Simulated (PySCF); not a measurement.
All values below come from PBE-D3(BJ)/def2-TZVP (PySCF). Isolated molecules, 0 K electronic values unless said otherwise. Delta-SCF ions had no search for a lower state. Excitations are Tamm–Dancoff values on a coarser integration grid. The basis has no diffuse functions, so Rydberg states are missing or too high.

Reference species (SMILES): `[Si](C)(F)(F)F` (neutral, multiplicity 1).

```
Quantity                                   Value
--------------------------------------  --------
HOMO–LUMO gap                            8.84 eV
vertical ionisation energy (Delta-SCF)  12.42 eV
S1–T1 gap (TDA)                          0.49 eV
S1 oscillator strength                     0.169
```

After one change: the HOMO–LUMO gap goes up by 0.78 eV; the vertical ionisation energy (Delta-SCF) goes up by 1.03 eV; the S1–T1 gap (TDA) increases by 0.37 eV; the S1 oscillator strength decreases by 0.106.

Question: Which change was made? The new species is one of these.
A. `O[Si](F)(F)F`
B. `F[Si](F)(F)[SeH]`
C. `N[Si](F)(F)F`
D. `F[SiH](F)F`

Answer: D, `F[SiH](F)F`
